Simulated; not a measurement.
One change: `F[Si](F)(F)Br` becomes `FC(F)(F)Br`.

PBE0-D4/def2-TZVP geometries, multiplicity 1.

Scalar relativity is left out up to krypton.

```
                                      property  `F[Si](F)(F)Br`
            LUMO energy (PBE0/def2-TZVPP) / eV            -0.03
         HOMO energy (ωB97M-V/def2-TZVPP) / eV           -11.84
             HOMO energy (PBE/def2-TZVPP) / eV            -8.21
            HOMO energy (PBE0/def2-TZVPP) / eV            -9.60
           HOMO energy (B3LYP/def2-TZVPP) / eV            -9.30
size of the dipole moment (PBE/def2-TZVPP) / D             0.75
```

(1) What does the change do to each property? (Best estimate.)

Results:

(1) Computed: 
```csv
property,`FC(F)(F)Br`,shift
LUMO energy (PBE0/def2-TZVPP) / eV,-0.88,-0.85
HOMO energy (ωB97M-V/def2-TZVPP) / eV,-11.49,0.35
HOMO energy (PBE/def2-TZVPP) / eV,-7.75,0.46
HOMO energy (PBE0/def2-TZVPP) / eV,-9.19,0.41
HOMO energy (B3LYP/def2-TZVPP) / eV,-8.92,0.38
size of the dipole moment (PBE/def2-TZVPP) / D,0.22,-0.53
```

With PBE0 the HOMO rises by 0.41 eV and the LUMO falls by 0.85 eV, so the gap narrows by about 1.26 eV. PBE moves the HOMO by 0.46 eV and ωB97M-V by 0.35 eV. Dipoles are sizes alone; their direction can turn.

B3LYP here is the variant with VWN-RPA as its local correlation; programs differ in this.

Spin–orbit coupling is left out; it splits and shifts lone-pair levels of the heavy atoms by tenths of an eV.

Positive LUMOs are unbound, so they and the gaps depend on the basis.

Wall times of runs on species here (5 atoms): PBE0-D4/def2-TZVPP single point (2 runs), 1.4 to 4.7 s each; B97M-V/def2-TZVPP single point (2 runs), 3.7 to 9 s each; wB97M-V/def2-TZVPP single point (2 runs), 5.5 to 17 s each; PBE0-D4/def2-TZVP relaxation (2 runs), 11 to 36 s each; PBE0-D4/def2-TZVP vibrational analysis (2 runs), 26 s to 2.6 min each. They ran on 2 to 4 threads of Arm Neoverse V2 (where recorded). Some hosts were shared, and the program was a development build.
